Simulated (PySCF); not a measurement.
Ligand exchange on a metal centre used in film growth or etching (Zn OH-N(CH3)2). Gas-phase values, no solvent. One relaxed conformer stands for each flexible species; it need not be the lowest.

Calculation: PySCF 2.14.0 with PBE-D3(BJ)/def2-TZVP // BP86-D3(BJ)/def2-SVP. All candidates: neutral, multiplicity 1. 

| Property | Value |
|---|---|
| LUMO | -2.05 eV |
| HOMO | -6.75 eV |
| HOMO–LUMO gap | 4.71 eV |

**Question.** Which member has these values?
A) [Zn(OH)2]
B) [Zn(N(CH3)2)2]
C) [Zn(OH)(N(CH3)2)]

**Answer.** A, [Zn(OH)2]. The others give [Zn(N(CH3)2)2]: -1.11 eV, -4.52 eV, 3.41 eV; [Zn(OH)(N(CH3)2)]: -1.62 eV, -4.72 eV, 3.10 eV
